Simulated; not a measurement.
Results of a calculation; reference values are marked as such.
Species: Au I. Configuration: [Xe] 4f14 5d10 6p1 (not the ground configuration). Code: a radial shooting solver on a logarithmic mesh with Libxc functionals. Model: scalar-relativistic Kohn-Sham, HCTH/407, spin-polarised, spherical densities, finite nucleus; open shells are filled with parallel spins first (spin-orbit coupling, left out, can overturn this in heavy ions); Fermi nuclear charge, rms radius 5.4371 fm.

X-ray form factor f0, the Fourier transform of the density (f0(0) = 79):

sin(theta)/lambda (1/angstrom)  f0 (electrons)
0.05                                    77.773
0.1                                     74.894
0.15                                    71.272
0.2                                     67.335
0.25                                    63.350
0.3                                     59.510
0.4                                     52.644
0.5                                     46.946
0.6                                     42.199
0.8                                     34.573
1                                       28.538
1.25                                    22.808
1.5                                     18.924
2                                       14.706

Timing: the run behind this took 0.72 s of wall time on one thread (processor not recorded).
